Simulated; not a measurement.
Reactions of `CB[SiH2]C`.

Computed with an electronic-structure code on PBE0-D4/def2-TZVP structures; ΔE is electronic, products minus reactants. CCSD(T)/CBS is the MP2 limit (def2-TZVPP, def2-QZVPP) plus CCSD(T) − MP2 in def2-TZVPP, frozen cores. This one scheme is used for every species. DFT in def2-TZVPP. Triplets are unrestricted, without spin–orbit coupling. Elements past krypton have def2 core potentials. For Br, Sb, Se outer-core shells are correlated without core-valence functions, which leaves a few kJ/mol of doubt a bond. Scalar relativity is left out up to krypton. One conformer a species, not always the lowest. Close contacts that the SMILES don't draw, and that count in the energies: H···B 1.32 Å in `CB[BH][AlH][NH2]`.

```csv
reaction,ωB97X-V (eV),PBE0-D4 (eV),CCSD/CBS(def2) (eV),B2PLYP (eV),CCSD(T)/CBS(def2) (eV)
`CB[SiH2]C` + H₂S → `CB[SiH2]S` + CH₄,-0.72,-0.75,-0.72,-0.73,-0.73
`CB[SiH2]C` + `N[SiH](F)Br` → `CB[SiH3]` + `CN[SiH](F)Br`,0.74,0.76,0.78,0.76,0.78
`CB[SiH2]C` + `[F][AlH][SeH]` → `C[Se][AlH][F]` + `CB[SiH3]`,0.51,0.52,0.53,0.49,0.52
`CB[SiH2]C` → `BCC[SiH3]`,0.42,0.47,0.40,0.40,0.39
`CB[SiH2]C` + H₂O → `CBO` + `C[SiH3]`,-1.79,-1.70,-1.74,-1.87,-1.73
`CB[SiH2]C` + `C=N[BH][AlH][NH2]` → `CB[BH][AlH][NH2]` + `C=N[SiH2]C`,0.17,0.14,0.12,0.21,0.04
`CB[SiH2]C` + `[NH2][SbH][SH]` → `C[SiH2][SbH][SH]` + `CBN`,-2.13,-2.23,-2.16,-2.18,-2.17
`CB[SiH2]C` + `C[C@H](F)[Si@H](F)Cl` → `C[SiH2][SiH](F)Cl` + `CBC(C)F`,-0.40,-0.43,-0.39,-0.40,-0.38
`CB[SiH2]C` → `B[SiH2]C` + `[CH2]` (triplet),5.15,5.06,4.92,4.95,5.04
`CB[SiH2]C` + HCl → `CB[SiH2]Cl` + CH₄,-1.10,-1.08,-1.10,-1.13,-1.09
```

Largest T1 diagnostic: 0.017, for `C=N[BH][AlH][NH2]`.

Wall-clock times of runs on species here (2 to 13 atoms): PBE0-D4/def2-TZVPP single point (26 runs), 0.2 to 4.7 s each; wB97X-V/def2-TZVPP single point (26 runs), 0.45 to 13 s each; MP2/def2-QZVPP single point (19 runs), 9 to 30 s each; PBE0-D4/def2-TZVP vibrational analysis (20 runs), 0.8 s to 3 min each. They ran on 2 to 4 threads of various AMD EPYC, Arm Neoverse and Intel Xeon processors (where recorded). Some hosts were shared, so the times are rough. The program was a development build.
